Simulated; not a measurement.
The numbers below are computed, except where a source is named.
All-electron atom: Ag2+ in [Kr] 4d8 5d1 (not the ground configuration). Level of theory: Dirac Kohn-Sham, PBE, spin-unpolarised, spherical densities, point nucleus; open shells fill j = l - 1/2 first (a radial shooting solver on a logarithmic mesh with Libxc functionals).

Normalised radial functions P(r) = r R(r) (large component), r in bohr:

r,4p3/2,4d3/2
0.001946,0.0020,0.0000
0.002637,0.0035,0.0000
0.003545,0.0062,0.0001
0.004805,0.0109,0.0001
0.006512,0.0190,0.0003
0.008755,0.0323,0.0007
0.01187,0.0547,0.0017
0.01595,0.0889,0.0037
0.02162,0.1412,0.0081
0.02907,0.2110,0.0172
0.0394,0.2973,0.0360
0.05339,0.3775,0.0718
0.07178,0.4068,0.1325
0.09729,0.3232,0.2286
0.1308,0.0843,0.3485
0.1773,-0.2835,0.4609
0.2402,-0.5856,0.4838
0.323,-0.5498,0.3317
0.4378,-0.0498,-0.0341
0.5886,0.6542,-0.4965
0.7977,1.1165,-0.8701
1.081,1.0328,-0.9569
1.453,0.6229,-0.7733
1.97,0.2395,-0.4676
2.648,0.0577,-0.2111
3.589,0.0070,-0.0629
4.826,0.0004,-0.0118
6.54,0.0000,-0.0010
8.863,0.0000,0.0000
11.92,0.0000,0.0000

4p3/2: eigenvalue -88.103 eV, 2 radial nodes at r = 0.141, 0.447 bohr, <r> = 0.997 bohr, 90 % of the charge inside 1.47 bohr. 4d3/2: eigenvalue -37.141 eV, 1 radial node at r = 0.428 bohr, <r> = 1.25 bohr, 90 % of the charge inside 1.94 bohr.

The calculation behind this took 0.22 s of wall time on one thread (processor not recorded).
